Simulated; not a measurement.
Reaction (silylene formation by 1,1-elimination): `CC[SiH](O)F` → `CCF` + `O[SiH]`

Computed with an electronic-structure code on PBE0-D4/def2-TZVP structures; ΔE is electronic, products minus reactants. CCSD(T)/CBS is the MP2 limit (def2-TZVPP, def2-QZVPP) plus CCSD(T) − MP2 in def2-TZVPP, frozen cores. This one scheme is used for every species. DFT in def2-TZVPP. One conformer a species, not always the lowest.

```tsv
species	B97M-V energy (Eh)
`CC[SiH](O)F`	-545.10590
`CCF`	-179.09971
`O[SiH]`	-365.84983
```

Problem. Work out ΔE.

Solution. ΔE = (-179.09971) + (-365.84983) − (-545.10590) = 0.15636 Eh = +410.5 kJ/mol. CCSD(T)/CBS gives +419.3 kJ/mol.

Problem. What do rigid-rotor, harmonic-oscillator terms from PBE0-D4/def2-TZVP frequencies (298.15 K, 1 bar) make of the CCSD(T)/CBS value? (Estimate.)

Solution. The program gave: ΔZPE = -7.0 kJ/mol, ΔH = +414.0 kJ/mol, ΔS = 158 J/(mol·K), ΔG = +367.0 kJ/mol.

Largest T1 diagnostic among the species: 0.016.

From r2SCAN to r2SCAN0 (25 % exact exchange), in def2-TZVPP and without D4, ΔE moves by +8.4 kJ/mol. Leaving LDA and LC-ωPBE aside and taking each functional with its dispersion term where it has one, the values, not all of them listed here, spread over 54.1 kJ/mol, from BLYP-D4 to r2SCAN0-D4. LDA lies +37.4 kJ/mol from PBE without D4.

Wall-clock times of runs on species here (4 to 12 atoms): BLYP-D4/def2-TZVPP single point (3 runs), 0.3 to 2.2 s each; PBE0-D4/def2-TZVP vibrational analysis (3 runs), 6 s to 2.9 min each. They ran on 2 to 4 threads of Arm Neoverse V1 or Arm Neoverse V2 (where recorded). Some hosts were shared, so the times are rough. The program was a development build.
